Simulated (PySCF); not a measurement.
# Lr⁹⁹⁺: ionisation energy

Lr⁹⁹⁺ [He] 2s2 (1S) → Lr¹⁰⁰⁺ [He] 2s1 (2S), as a difference of total energies. All numbers are calculated (PySCF 2.14, the spin-free X2C one-electron Hamiltonian (Gaussian nucleus), in an uncontracted even-tempered set (17 s from 100 bohr⁻², ratio 2.2; 8 p from 150 bohr⁻², ratio 2.4; 5 d from 460 bohr⁻², ratio 2.4; 5 f from 690 bohr⁻², ratio 2.4; 4 g from 1000 bohr⁻², ratio 2.4)). Correlated levels: nothing frozen; virtual orbitals above 40 to 60 times the deepest correlated orbital energy dropped. The calculations carry no spin-orbit coupling.

```json
{"method": "UHF", "ionisation energy (eV)": "43252.0"}
{"method": "LDA", "ionisation energy (eV)": "43229.9"}
{"method": "PBE", "ionisation energy (eV)": "43272.0"}
{"method": "PBE0", "ionisation energy (eV)": "43267.3"}
{"method": "r2SCAN", "ionisation energy (eV)": "43251.0"}
{"method": "r2SCAN0", "ionisation energy (eV)": "43251.6"}
{"method": "TPSS", "ionisation energy (eV)": "43267.1"}
{"method": "MP2 (all electrons)", "ionisation energy (eV)": "43255.4"}
{"method": "SCS-MP2 (all electrons)", "ionisation energy (eV)": "43256.0"}
```

Question: How much does correlation contribute at MP2 (all electrons)?

Answer: 43255.4 − (43252.0) = 3.4 eV, measured against UHF.

For this ion Breit and QED terms and the two-electron picture change, all absent here, outweigh the differences among the correlated methods.

For comparison: 43200 ± 500 eV (theoretical estimate listed by NIST; NIST Atomic Spectra Database, ionization energies).
